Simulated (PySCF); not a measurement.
# Ionisation energy of Am by level of theory

Am [Rn] 5f7 7s2 (8S) → Am+ [Rn] 5f7 7s1 (9S), as a difference of total energies. All numbers are calculated (PySCF 2.14, the spin-free X2C one-electron Hamiltonian (Gaussian nucleus), in cc-pVDZ-X2C). The calculations carry no spin-orbit coupling.

```csv
method,ionisation energy (eV)
UHF,4.786
BP86,6.009
BLYP,5.931
wB97X-V,5.770
```

For comparison: 5.974 eV (measured; NIST Atomic Spectra Database, ionization energies).
